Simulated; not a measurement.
N6+, configuration 1s1.

Method: scalar-relativistic Kohn-Sham, PW91, spin-polarised, spherical densities, point nucleus; open shells are filled with parallel spins first; computed with a radial shooting solver on a logarithmic mesh with Libxc functionals.

Energy parts (eV):
total: -666.306
kinetic: 666.978
electron-nucleus: -1334.071
Hartree: 59.421
exchange-correlation: -58.634

Orbitals (lengths in bohr, moments of r in powers of bohr; <r^-3> diverges for s and p1/2):
orbital  occ.  eigenvalue (eV)  <r^-3>     <r>     <r^4>
1s up       1        -623.1255       -  0.2150  0.009660

The highest occupied level is 1s up at -623.13 eV. Spin moment in Bohr magnetons: 1. Summed over all electrons, <r^2> = 0.06181 bohr^2, which gives a Langevin (diamagnetic) susceptibility term of -0.049 x 10^-6 cm^3/mol.

Timing: the run behind this took 0.05 s (wall time) on one thread (processor not recorded).
